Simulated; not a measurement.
The mendelevium ion Md38+, 63 electrons, occupied as [Kr] 4d10 4f14 5s2 5p1 (the NIST ground configuration). Method: scalar-relativistic Kohn-Sham, SCAN, spin-polarised, spherical densities, finite nucleus; open shells are filled with parallel spins first (spin-orbit coupling, left out, can overturn this in heavy ions); meta-GGA in the generalised Kohn-Sham scheme; Fermi nuclear charge, rms radius 5.89 fm (estimated from 0.836 A^(1/3) + 0.57 fm); computed with a radial shooting solver on a logarithmic mesh with Libxc functionals.

Normalised radial functions P(r) = r R(r), r in bohr:

```
   r/bohr * 4f up, o 5s down (the largest magnitude, 1.97, reaches the edge; | marks zero, & curves that meet)
 0.001088                             *  o
 0.001237                             *   o
 0.001406                             *   o
 0.001611                             *   o
 0.001831                             *   o
 0.002081                             *   o
 0.002384                             *    o
 0.002709                             *    o
 0.003079                             *    o
 0.003528                             *    o
 0.004009                             *    o
 0.004557                             *    o
 0.005179                             *    o
 0.005934                             *    o
 0.006744                             *   o
 0.007665                             *   o
 0.008781                             *  o
 0.009981                             * o
  0.01134                             *o
    0.013                             &
  0.01477                            o*
  0.01679                          o  *
  0.01908                         o   *
  0.02186                       o     *
  0.02484                      o      *
  0.02824                      o      *
  0.03235                      o      |*
  0.03677                      o      |*
  0.04179                        o    |*
  0.04788                          o  | *
  0.05441                             o *
  0.06185                             |  &
  0.07029                             |    * o
  0.08053                             |      * o
  0.09153                             |        * o
    0.104                             |         o*
   0.1192                             |      o      *
   0.1355                             | o               *
    0.154                         o   |                    *
   0.1764                   o         |                       *
   0.2005               o             |                         *
   0.2278              o              |                          *
    0.259                  o          |                          *
   0.2967                         o   |                        *
   0.3372                             |    o                 *
   0.3832                             |             o    *
   0.4391                             |              *     o
    0.499                             |          *            o
   0.5672                             |      *               o
   0.6498                             |   *             o
   0.7385                             | *          o
   0.8394                             |*     o
    0.954                             *   o
    1.093                             *o
    1.242                             &
    1.412                             &
    1.617                             &
    1.838                             &
```

4f up: eigenvalue -1812.5 eV, 0 radial nodes, <r> = 0.288 bohr, 90 % of the charge inside 0.437 bohr. 5s down: eigenvalue -1569.5 eV, 4 radial nodes at r = 0.0129, 0.0543, 0.141, 0.314 bohr, <r> = 0.513 bohr, 90 % of the charge inside 0.714 bohr.

Time and hardware: the run behind this took 0.26 s on one thread (processor not recorded).
